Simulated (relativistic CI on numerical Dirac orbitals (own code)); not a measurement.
Magnetism of Bk²⁺, 5f9, in a crystal field

Calculated by Dirac-Coulomb-Breit CI, orbitals from a KLI potential per configuration, model QED, valence Slater integrals scaled by 0.85, one configuration in a parametric crystal field (own radial code).

Field parameters in Wybourne normalisation; cubic f-shell fields have B⁴₄ = √(5/14) B⁴₀ and B⁶₄ = −√(7/2) B⁶₀. The field is a parameter set, without covalency.

S is read from ⟨S²⟩ = S(S + 1).

Powder χT (cm³ K mol⁻¹) by Van Vleck's formula, with temperature-independent terms:

```tsv
Field	2 K	5 K	10 K	20 K	50 K	100 K	200 K	300 K
Oh, B40 = 2960, B60 = 610 cm⁻¹	4.31	4.93	5.97	7.94	11	12	12.6	12.9
Oh, B40 = 3890, B60 = 790 cm⁻¹	4.21	4.69	5.5	7.08	10.3	11.7	12.4	12.7
```

Question: For Oh, B40 = 2960, B60 = 610 cm⁻¹: what effective moment follows at 300 K?

Answer: μ_eff = √(8χT) = 10.15 μB. The LS value g√(J(J + 1)) of the free ion's ⁶H°15/2 level is 10.65 μB. The level holds only 73 % of that term, so intermediate coupling accounts for much of any difference.
